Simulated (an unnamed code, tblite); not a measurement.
Forces on GeH2Me(NMe2) (C3H11GeN) at its PBE0-D4/def2-SVP geometry. Charge 0, multiplicity 1.

The xTB rows come from tblite. Another isomer (singlet) lies 0.60 eV lower at PBE0-D4/def2-TZVP; other spin states weren't run for this one.

GFN1-xTB (tblite), largest force 1.09 eV/Å:

```xyz
16
positions Å, forces eV/Å
C    -0.758    1.759   -1.251   -0.066    0.151   -0.096
C     1.650   -0.675    0.448    0.987   -0.358   -0.275
C    -0.498   -1.753    0.228   -0.247   -0.977   -0.401
Ge   -0.589    1.059    0.570   -0.429    0.749    0.540
N     0.229   -0.587    0.654   -0.094    0.062    0.609
H    -1.989    0.874    1.190    0.737    0.102   -0.212
H     0.278    2.012    1.417   -0.479   -0.507   -0.334
H    -1.253    2.742   -1.241    0.138   -0.244   -0.151
H    -1.356    1.076   -1.872    0.138    0.181    0.060
H     0.234    1.874   -1.713   -0.234   -0.006    0.023
H     2.066   -1.555    0.974   -0.197    0.239   -0.152
H     2.158    0.214    0.855   -0.192   -0.054   -0.045
H     1.947   -0.770   -0.620   -0.179    0.068    0.280
H    -1.568   -1.656    0.473    0.162    0.124   -0.009
H    -0.422   -1.959   -0.862    0.005    0.160    0.299
H    -0.126   -2.656    0.750   -0.050    0.312   -0.137
```

GFN2-xTB (tblite), largest force 0.66 eV/Å:

```
C -0.113 0.336 -0.558
C 0.595 -0.181 -0.113
C -0.185 -0.572 -0.193
Ge -0.038 -0.029 0.531
N -0.154 0.261 0.224
H 0.454 0.009 -0.106
H -0.256 -0.347 -0.177
H 0.211 -0.399 -0.101
H 0.222 0.280 0.172
H -0.380 -0.022 0.112
H -0.220 0.223 -0.138
H -0.318 -0.205 -0.115
H -0.197 0.035 0.300
H 0.367 0.139 -0.045
H 0.038 0.153 0.324
H -0.026 0.320 -0.118
```

PBE-D4/def2-TZVP (unnamed code), largest force 0.37 eV/Å:

```
C -0.028 0.118 -0.308
C 0.360 0.008 -0.064
C -0.206 -0.276 -0.122
Ge -0.083 0.158 0.042
N -0.008 -0.045 0.299
H -0.134 -0.034 0.060
H 0.096 0.082 0.083
H 0.022 -0.043 -0.004
H 0.028 0.035 0.034
H -0.050 -0.004 0.026
H -0.025 -0.007 -0.005
H -0.029 -0.017 -0.011
H -0.002 -0.006 -0.014
H 0.032 0.014 -0.005
H 0.008 -0.001 -0.012
H 0.021 0.016 0.000
```

Wall times with 16 atoms in the input: PBE-D4/def2-TZVP single point in the unnamed code, 3.1 s on 4 threads, on Arm Neoverse V1. Time covers all that its run computed. The hosts were shared with other jobs. The unnamed code was a development build.
